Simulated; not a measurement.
Program: an electronic-structure code. Geometries: PBE0-D4/def2-TZVP. ΔE: electronic, gas phase. CBS: MP2 limit from def2 TZ/QZ plus the TZ coupled-cluster correction, frozen cores. Functionals use def2-TZVPP. B3LYP here is the variant with VWN-RPA as its local correlation; programs differ in this. HSE06 is defined as in plane-wave codes. For Br, Ge outer-core shells are correlated without core-valence functions, which leaves a few kJ/mol of doubt a bond. Scalar relativity is left out up to krypton. Each species was taken in one conformer, which may not be the lowest.

`[BH2][GeH2][Br]` + `NC(=O)S` → `BNC(=O)S` + `[GeH3][Br]`  (cleavage of the B–Ge bond)

`[BH2][GeH2][Br]`:

Z-matrix (Å, degrees):
```
Ge
Br 1 2.323
B 1 2.054 2 111.2
H 1 1.539 2 105.7 3 122.6
H 1 1.539 2 105.7 3 -122.5
H 3 1.191 1 121.7 2 -0.6
H 3 1.195 1 118.5 2 179.4
```

`NC(=O)S`:

Z-matrix (Å, degrees):
```
N
C 1 1.357
H 1 1.003 2 121.6
H 1 1.007 2 115.9 3 155.6
O 2 1.202 1 124.3 3 -164.2
S 2 1.794 1 116.6 3 17.0
H 6 1.343 2 98.6 1 5.4
```

`BNC(=O)S`:

```xyz
9

B    -0.585    1.164   -1.116
N    -0.206   -0.078   -0.566
C     0.307   -0.275    0.713
O     0.489    0.587    1.519
S     0.668   -2.003    1.009
H    -1.008    1.152   -2.232
H    -0.472    2.151   -0.466
H    -0.299   -0.920   -1.116
H     1.106   -1.777    2.256
```

`[GeH3][Br]`:

```xyz
5

Ge   -0.126   -0.113    0.086
Br    1.405    1.264   -0.959
H    -1.421   -0.052   -0.730
H    -0.326    0.427    1.505
H     0.468   -1.525    0.097
```

```tsv
level	ΔE (eV)
HSE06-D4	-1.37
B3LYP	-1.42
r2SCANh	-1.41
MP2/def2-SVP	-1.70
CCSD/def2-SVP	-1.65
CCSD(T)/def2-SVP	-1.68
MP2/CBS(def2)	-1.41
CCSD/CBS(def2)	-1.36
```

(1) What does CCSD(T)/CBS give? (Estimate.)

Largest T1 diagnostic among the species: 0.016.

Answers

(1) The calculation gave: -1.38 eV. The listed levels differ from it by 0.01, -0.04, -0.03, -0.32, -0.27, -0.30, -0.03, 0.02 eV.

Leaving LDA and LC-ωPBE aside and taking each functional with its dispersion term where it has one, the values, not all of them listed here, spread over 0.09 eV, from CAM-B3LYP-D4 to revPBE-D4. LDA lies −0.11 eV from PBE without D4. At CCSD(T), def2-SVP lies −0.30 eV from the extrapolated value and def2-TZVPP −0.04 eV.

CCSD(T)/CBS has its own doubt, a few kJ/mol and more with outer-core shells, so smaller differences from it don't rank the levels.

Wall-clock times of runs on species here (5 to 9 atoms): revPBE-D4/def2-TZVPP single point (4 runs), 0.6 to 2.5 s each; LC-wPBE/def2-TZVPP single point (4 runs), 0.8 to 3.1 s each; CCSD(T)/def2-SVP single point (4 runs), 1.1 to 7.5 s each; CAM-B3LYP-D4/def2-TZVPP single point (4 runs), 0.95 to 4.5 s each; PBE0-D4/def2-TZVP relaxation (4 runs), 4.6 to 25 s each; PBE0-D4/def2-TZVP vibrational analysis (4 runs), 21 s to 2.1 min each. They ran on 2 to 4 threads of various Arm Neoverse and Intel Xeon processors. The hosts were shared with other jobs. The program was a development build.
